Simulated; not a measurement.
Values are calculated unless marked as measured or tabulated.
Question: Excited configurations of the americium ion Am73+: one electron is placed in a higher orbital outside [Ar] 3d3. The ground configuration is [Ar] 3d4. Level of theory: scalar-relativistic Kohn-Sham, r2SCAN, spin-polarised, spherical densities, finite nucleus; open shells are filled with parallel spins first (spin-orbit coupling, left out, can overturn this in heavy ions); meta-GGA in the generalised Kohn-Sham scheme; Fermi nuclear charge, rms radius 5.9048 fm (a radial shooting solver on a logarithmic mesh with Libxc functionals). Excitation = E - E(ground); binding = E(ion) - E, where the ion is the core of charge +74; n* = 74/sqrt(2 binding) in atomic units. These energies are relativistic, and a one-electron ion of charge +74 with no core already has n* below n in this formula (scalar-relativistic equation, point nucleus: 4s 3.870, 4d 3.969, 4f 3.986, 5s 4.864, 5d 4.963, 6s 5.860, 6p 5.920, 6d 5.959, 7s 6.858). The quantum defect is therefore taken as that value minus n*, so that it holds no relativistic shift of the bare ion.

outer orbital  excitation (eV)  binding (eV)     n*  quantum defect  eigenvalue (eV)  <r> (bohr)
4d                      4242.4        5029.0  3.849           0.120          -4993.1      0.2599
4f                      4468.9        4802.6  3.939           0.047          -4757.6      0.2308
5s                      5693.7        3577.8  4.563           0.301          -3559.1      0.4227
5d                      6098.5        3172.9  4.846           0.117          -3152.8      0.4354
6s                      6861.2        2410.3  5.560           0.301          -2398.1      0.6271
6p                      6991.5        2280.0  5.716           0.204          -2268.4      0.6494
6d                      7089.0        2182.4  5.843           0.117          -2169.6      0.6513
7s                      7538.4        1733.0  6.557           0.301          -1724.4      0.8720

Estimate the row for 4s.

Answer: excitation (eV) 3421.2; binding (eV) 5850.2; n* 3.569; quantum defect 0.301; eigenvalue (eV) -5819.1; <r> (bohr) 0.2587. The Delta-SCF ionisation energy is 9271.4 eV (NIST Atomic Spectra Database: 9380 eV, theoretical). Self-interaction in the functional shifts the binding energies and quantum defects, so they are the method's values and not measured ones. Open shells are spherical and high-spin; term and fine-structure splittings are not resolved. Spin-orbit splitting is averaged out at the scalar-relativistic level.

Run times: 11 timed runs behind this took 0.1 to 0.14 s of wall time each (median 0.12 s), on one thread (processor not recorded).
